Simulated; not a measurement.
Results of a calculation; reference values are marked as such.
The fermium ion Fm87+, 13 electrons, occupied as [Ne] 3s2 3p1.

Code: a radial shooting solver on a logarithmic mesh with Libxc functionals. Model: scalar-relativistic Kohn-Sham, PBE, spin-unpolarised, spherical densities, point nucleus.

Energy parts (Ry):
| part | energy |
|---|---|
| total | -47309.2205 |
| kinetic | 62325.5945 |
| electron-nucleus | -112220.9141 |
| Hartree | 3041.8611 |
| exchange-correlation | -455.7621 |

Orbitals (lengths in bohr, moments of r in powers of bohr; <r^-3> diverges for s and p1/2):
orbital	occ.	eigenvalue (Ry)	<r^-3>
1s	2	-11176.07	-
2s	2	-2667.487	-
2p	6	-2265.741	70280
3s	2	-1077.562	-
3p	1	-962.4575	20970
3d	0	-895.4551	2222
4s	0	-572.5459	-

The highest occupied level is 3p at -13094.9 eV. The density falls to 0.001 e/bohr^3 at r = 0.39 bohr.

The calculation behind this took 0.07 s of wall time on one thread (processor not recorded).
